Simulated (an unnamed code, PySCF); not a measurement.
C₄H₈BF, SMILES C(/F)=C/B(C)C. Atoms are numbered in the order given.

```xyz
14

C     -2.1176    -1.1926     0.0062
B     -0.8535    -0.2526     0.0632
C     -0.9679     1.1717     0.7307
C      0.4856    -0.7548    -0.5636
C      1.6624    -0.1148    -0.5860
F      1.8561     1.0945    -0.0537
H     -2.8036    -0.7700    -0.7560
H     -1.9201    -2.2389    -0.2742
H     -2.6907    -1.1712     0.9494
H     -0.3531     1.1816     1.6510
H     -1.9962     1.4476     1.0114
H     -0.5387     1.9662     0.0982
H      0.5236    -1.7412    -1.0413
H      2.5897    -0.4977    -1.0290
```
Charge 0, spin multiplicity 1.

Geometry optimised at B3LYP-D3(BJ)/def2-SVP. The structure was generated by enumeration; whether it is a known compound was not checked. Other conformers were not sampled.

Two levels are set side by side: PBE-D3(BJ)/def2-SVP (unnamed code) and B3LYP-D3(BJ)/def2-SVP (unnamed code). Each level has its own optimised geometry; the coordinates shown are those of the second. Frequencies come from the Hessian of PySCF at each geometry. Differences are taken from unrounded values.

```csv
quantity,B3LYP-D3(BJ)
mean bond length (Å),1.247
bond C1–B2 (Å),1.576
bond B2–C3 (Å),1.577
bond B2–C4 (Å),1.562
bond C4–C5 (Å),1.340
bond C5–F6 (Å),1.335
bond C1–H7 (Å),1.109
bond C1–H8 (Å),1.101
bond C1–H9 (Å),1.104
bond C3–H10 (Å),1.107
bond C3–H11 (Å),1.101
bond C3–H12 (Å),1.102
bond C4–H13 (Å),1.097
bond C5–H14 (Å),1.097
highest harmonic wavenumber (cm⁻¹),3171
mean harmonic wavenumber (cm⁻¹),1364
zero-point energy (kcal/mol),70.19
```

### Question
What does PBE-D3(BJ) give, and how far is it from B3LYP-D3(BJ)? (An estimate is asked for; the answer gives what the named calculation found.)

### Answer

```csv
quantity,PBE-D3(BJ),PBE-D3(BJ) minus B3LYP-D3(BJ)
mean bond length (Å),1.253,0.006
bond C1–B2 (Å),1.579,0.003
bond B2–C3 (Å),1.580,0.003
bond B2–C4 (Å),1.564,0.002
bond C4–C5 (Å),1.350,0.010
bond C5–F6 (Å),1.341,0.006
bond C1–H7 (Å),1.116,0.007
bond C1–H8 (Å),1.108,0.007
bond C1–H9 (Å),1.111,0.007
bond C3–H10 (Å),1.115,0.008
bond C3–H11 (Å),1.108,0.007
bond C3–H12 (Å),1.109,0.007
bond C4–H13 (Å),1.105,0.008
bond C5–H14 (Å),1.106,0.009
highest harmonic wavenumber (cm⁻¹),3094,-77
mean harmonic wavenumber (cm⁻¹),1328,-36
zero-point energy (kcal/mol),68.35,-1.85
```

Exact exchange shortens and stiffens bonds; PBE has none. Differences between two approximate levels are no errors against the true value.
